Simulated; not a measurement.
Computed with an electronic-structure code on PBE0-D4/def2-TZVP structures; ΔE is electronic, products minus reactants. CCSD(T)/CBS is the MP2 limit (def2-TZVPP, def2-QZVPP) plus CCSD(T) − MP2 in def2-TZVPP, frozen cores. This one scheme is used for every species. DFT in def2-TZVPP. B3LYP here is the variant with VWN-RPA as its local correlation; programs differ in this. Each species was taken in one conformer, which may not be the lowest.

Reaction (ligand exchange at the Si–Cl bond): `NC1=C[SiH]1Cl` + NH₃ → `NC1=C[SiH]1N` + HCl

`NC1=C[SiH]1Cl`:

Cartesian coordinates in Å:
```
N -0.473 -1.305 -1.010
C -0.187 -0.312 -0.155
C -0.128 -0.130 1.190
Si 0.292 1.351 0.321
Cl 2.221 2.037 0.099
H -0.318 -1.179 -1.992
H -0.567 -2.251 -0.680
H -0.278 -0.755 2.060
H -0.563 2.545 0.167
```

NH₃:

```xyz
4

N     0.260   -0.031    0.105
H     0.279    0.211   -0.878
H    -0.284   -0.881    0.192
H    -0.255    0.701    0.581
```

`NC1=C[SiH]1N`:

Z-matrix (Å, degrees):
```
Si
N 1 1.703
C 1 1.807 2 126.4
C 1 1.773 2 124.9 3 -55.7
H 1 1.484 2 104.5 3 149.3
H 2 1.005 1 123.4 3 30.7
H 2 1.005 1 122.1 3 -135.9
N 3 1.349 1 157.5 2 66.0
H 4 1.084 1 157.0 2 -67.5
H 8 1.003 3 119.1 1 24.2
H 8 1.007 3 119.7 1 178.2
```

HCl:

Cartesian coordinates in Å:
```
Cl 0.527 -0.299 -0.206
H -0.527 0.299 0.206
```

```json
{"level": "r2SCAN-D4", "ΔE (kcal/mol)": "11.5"}
{"level": "B3LYP-D4", "ΔE (kcal/mol)": "10.7"}
{"level": "ωB97X-V", "ΔE (kcal/mol)": "10.5"}
{"level": "B2PLYP", "ΔE (kcal/mol)": "10.5"}
{"level": "PBE0", "ΔE (kcal/mol)": "11.5"}
{"level": "SCS-MP2/def2-TZVPP", "ΔE (kcal/mol)": "10.1"}
{"level": "CCSD(T)/def2-TZVPP", "ΔE (kcal/mol)": "9.9"}
{"level": "CCSD/CBS(def2)", "ΔE (kcal/mol)": "10.1"}
```

(1) What does CCSD(T)/CBS give? (An estimate is asked.)

Largest T1 diagnostic among the species: 0.012.

Results:

(1) Computed: +10.5 kcal/mol. The listed levels differ from it by 1.0, 0.2, 0.0, 0.0, 1.0, -0.4, -0.6, -0.4 kcal/mol.

CCSD(T)/CBS has its own doubt, a few kJ/mol and more with outer-core shells, so smaller differences from it don't rank the levels.

Wall times of runs on species here (2 to 11 atoms): PBE0-D4/def2-TZVPP single point (4 runs), 0.2 to 3.2 s each on 2 to 4 threads; wB97X-V/def2-TZVPP single point (4 runs), 0.6 to 8 s each on 2 to 4 threads; CCSD(T)/def2-QZVPP single point (2 runs), 0.95 to 10 s each on 2 threads; CCSD(T)/def2-TZVPP single point (4 runs), 0.25 s to 2.4 min each on 2 to 4 threads. They ran on various AMD EPYC, Arm Neoverse and Intel Xeon processors (where recorded). Some hosts were shared, so the times are rough. The program was a development build.
